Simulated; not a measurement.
Question: Isoelectronic series with 16 electrons, each ion in its NIST ground configuration. All-electron calculation, scalar-relativistic Kohn-Sham, r2SCAN, spin-polarised, spherical densities, finite nucleus; open shells are filled with parallel spins first (spin-orbit coupling, left out, can overturn this in heavy ions); meta-GGA in the generalised Kohn-Sham scheme; Fermi nuclear charge, rms radius of each element as measured or else 0.836 A^(1/3) + 0.57 fm. Program: a radial shooting solver on a logarithmic mesh with Libxc functionals. Total energies (hartree) and orbital eigenvalues (hartree):

ion,configuration,E (hartree),3p down,3p up,3s down,3s up
S,[Ne] 3s2 3p4,-399.21809,-0.21590,-0.29875,-0.60627,-0.69765
Sc5+,[Ne] 3s2 3p4,-756.53391,-3.71471,-3.88647,-4.58505,-4.76214
Fe10+,[Ne] 3s2 3p4,-1233.90133,-10.14982,-10.40392,-11.53043,-11.78657
Ga15+,[Ne] 3s2 3p4,-1832.86148,-19.43795,-19.77313,-21.38165,-21.71489
Kr20+,[Ne] 3s2 3p4,-2555.62239,-31.58096,-31.99698,-34.17028,-34.58023
Nb25+,[Ne] 3s2 3p4,-3404.95737,-46.60130,-47.09823,-49.95655,-50.44353
Pd30+,[Ne] 3s2 3p4,-4384.22763,-64.53232,-65.11042,-68.82134,-69.38613
Sb35+,[Ne] 3s2 3p4,-5497.45348,-85.41583,-86.07547,-90.86575,-91.50945
Ba40+,[Ne] 3s2 3p4,-6749.3889,-109.3014,-110.0430,-116.2129,-116.9369
Dy50+,[Ne] 3s2 3p4,-9692.7962,-166.3147,-167.2221,-177.4378,-178.3274
Lu55+,[Ne] 3s2 3p4,-11398.6832,-199.5803,-200.5716,-213.7073,-214.6826
Os60+,[Ne] 3s2 3p4,-13272.6150,-236.1241,-237.2003,-254.0776,-255.1407
Tl65+,[Ne] 3s2 3p4,-15325.5636,-276.0364,-277.1986,-298.8593,-300.0124
Rn70+,[Ne] 3s2 3p4,-17570.4178,-319.4175,-320.6667,-348.4254,-349.6708
Pa75+,[Ne] 3s2 3p4,-20023.9910,-366.3767,-367.7147,-403.2556,-404.5954

Estimate the row of Pm45+ ([Ne] 3s2 3p4).

Answer: E (hartree) -8145.6496; 3p down -136.2460; 3p up -137.0702; 3s down -145.0111; 3s up -145.8170.

Run times: 16 timed runs behind this took 0.07 to 0.12 s of wall time each (median 0.09 s), on one thread (processor not recorded).
